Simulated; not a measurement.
The plutonium ion Pu51+, configuration [Kr] 4d7.

Method: Dirac Kohn-Sham, PBE, spin-unpolarised, spherical densities, point nucleus; open shells are shared between the two j in proportion to 2j + 1; computed with a radial shooting solver on a logarithmic mesh with Libxc functionals.

Energy parts (eV):
total: -757578.83
kinetic: 953186.38
electron-nucleus: -1856436.25
Hartree: 156331.06
exchange-correlation: -10660.03

Orbitals (lengths in bohr, moments of r in powers of bohr; <r^-3> diverges for s and p1/2):
| orbital | occ. | eigenvalue (eV) | <r> | <r^-3> | <1/r> | small-component weight |
|---|---|---|---|---|---|---|
| 1s1/2 | 2 | -124682.5 | 0.01320 | - | 128.1 | 1.34e-01 |
| 2s1/2 | 2 | -25565.25 | 0.05461 | - | 32.52 | 3.18e-02 |
| 2p1/2 | 2 | -24752.31 | 0.04411 | - | 32.37 | 3.19e-02 |
| 2p3/2 | 4 | -20485.67 | 0.05461 | 38240 | 23.37 | 2.67e-02 |
| 3s1/2 | 2 | -8360.350 | 0.1412 | - | 11.91 | 1.11e-02 |
| 3p1/2 | 2 | -8000.006 | 0.1324 | - | 11.78 | 1.11e-02 |
| 3p3/2 | 4 | -6989.963 | 0.1505 | 9829 | 9.410 | 9.60e-03 |
| 3d3/2 | 4 | -6438.821 | 0.1296 | 1747 | 9.287 | 9.44e-03 |
| 3d5/2 | 6 | -6235.562 | 0.1348 | 1330 | 8.822 | 9.07e-03 |
| 4s1/2 | 2 | -3756.294 | 0.2880 | - | 5.534 | 4.76e-03 |
| 4p1/2 | 2 | -3595.063 | 0.2835 | - | 5.440 | 4.67e-03 |
| 4p3/2 | 4 | -3271.775 | 0.3112 | 3263 | 4.625 | 4.18e-03 |
| 4d3/2 | 2.8 | -3026.882 | 0.2987 | 576.6 | 4.499 | 4.01e-03 |
| 4d5/2 | 4.2 | -2962.119 | 0.3062 | 431.8 | 4.337 | 3.89e-03 |

The highest occupied level is 4d5/2 at -2962.1 eV. The density falls to 0.001 e/bohr^3 at r = 0.86 bohr.

Cost: the run behind this took 0.14 s of wall time on one thread (processor not recorded).
